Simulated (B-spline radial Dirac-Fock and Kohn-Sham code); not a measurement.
**Electron momentum distribution of Th⁷⁹⁺: Compton profiles**

System: Th⁷⁹⁺, configuration [Ne] 3s1.

The computed values come from a radial B-spline solver: the impulse approximation on relativistic Hartree-Fock (Dirac-Fock) wave functions, averaged over the configuration. pz is in atomic units of momentum; subshell profiles are per electron, for a selection of subshells; open shells are spread over both j values by their weights.

| pz | J total | J 2s1/2 | J 2p3/2 | J 3s1/2 |
| --- | --- | --- | --- | --- |
| 0 | 0.2097 | 0.0270 | 0.0153 | 0.0532 |
| 0.8 | 0.2091 | 0.0269 | 0.0153 | 0.0527 |
| 1 | 0.2087 | 0.0269 | 0.0153 | 0.0525 |
| 1.2 | 0.2083 | 0.0269 | 0.0153 | 0.0521 |
| 1.4 | 0.2079 | 0.0268 | 0.0153 | 0.0518 |
| 1.6 | 0.2073 | 0.0268 | 0.0153 | 0.0513 |
| 1.8 | 0.2067 | 0.0267 | 0.0153 | 0.0508 |
| 2 | 0.2060 | 0.0267 | 0.0153 | 0.0503 |
| 2.5 | 0.2040 | 0.0265 | 0.0153 | 0.0487 |
| 3 | 0.2017 | 0.0263 | 0.0153 | 0.0468 |
| 4 | 0.1961 | 0.0257 | 0.0153 | 0.0423 |
| 5 | 0.1895 | 0.0250 | 0.0152 | 0.0372 |
| 7 | 0.1750 | 0.0233 | 0.0152 | 0.0266 |
| 10 | 0.1541 | 0.0200 | 0.0149 | 0.0138 |
| 15 | 0.1278 | 0.0139 | 0.0139 | 0.00552 |
| 20 | 0.1064 | 0.00856 | 0.0121 | 0.00498 |
| 30 | 0.06568 | 0.00251 | 0.00753 | 0.00270 |
| 40 | 0.03807 | 0.000878 | 0.00396 | 0.000674 |
| 60 | 0.01499 | 0.000666 | 0.000936 | 0.000171 |
| 100 | 0.003960 | 0.000327 | 7.02e-05 | 9.73e-05 |

J(0) = 0.2097. The 2p3/2 subshell gives the largest part, 29 %.

Mean momentum ⟨p⟩ by subshell (a.u.): 1s1/2 107, 2s1/2 38.7, 2p1/2 50.0, 2p3/2 41.0, 3s1/2 21.4.
